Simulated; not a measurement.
# Loss of HF: C3H4F4 → C3H3F3 + HF

Species: C3H4F4 `FC(F)CC(F)F`, singlet; C3H3F3 `F/C=C/C(F)F`, singlet; HF (hydrogen fluoride), singlet. 

Shapes, held fixed at every level: PBE0-D4/def2-TZVP. Flexible molecules stand in one conformer, not always the lowest. Programs: an electronic-structure code. The zero-point and thermal change to 298 K, harmonic and unscaled (PBE0-D4/def2-TZVP), is -12.2 kJ/mol.

Task: Estimate ΔH(298 K) of this reaction.

Result: The highest level, CCSD(T)/CBS estimate, gives ΔH(298 K) = +88.5 kJ/mol; the levels span +88.2 to +127.8. The column of differences is taken from that level and isn't an error. No measured value is set beside it here. The CBS estimate extrapolates MP2 from def2-TZVPP and def2-QZVPP and adds CCSD(T) − MP2 in the triple-zeta set, cores frozen. Core time is wall time times threads, on shared x86 and Arm servers, and rough.

```
                level                   kind  ΔH(298 K) (kJ/mol)  less CCSD(T)/CBS estimate core time (sum over the molecules)
     SPW92/def2-TZVPP                    LDA              +127.8                      +39.3                              5.7 s
   PBE0-D4/def2-TZVPP          global hybrid              +104.9                      +16.4                               12 s
r2SCAN0-D4/def2-TZVPP          global hybrid              +111.1                      +22.6                               19 s
    B2PLYP/def2-TZVPP          double hybrid               +88.2                       -0.3                               23 s
     CCSD(T)/def2-SVP  coupled cluster or CI              +114.4                      +25.9                               36 s
      CCSD/def2-TZVPP  coupled cluster or CI               +94.4                       +5.9                                  –
 CCSD(T)/CBS estimate  coupled cluster or CI               +88.5                        0.0                             18 min
```

Timing: 21 of the runs behind this (inputs of 2 to 11 atoms) took 0.15 s to 2.2 min of wall time each (median 1.6 s), on 2 to 4 threads of AMD EPYC 9R45 or Arm Neoverse V2 (where recorded). Among them: PBE0-D4/def2-TZVPP single point (3 runs), 0.15 to 1.6 s each; r2SCAN0-D4/def2-TZVPP single point (3 runs), 0.45 to 2.8 s each; PBE0-D4/def2-TZVP vibrational analysis (3 runs), 1.2 to 81 s each; CCSD(T)/def2-TZVPP single point (3 runs), 0.25 s to 2.2 min each. Each time covers all that its run computed. Some hosts were shared, so the times are rough. The program was a development build.
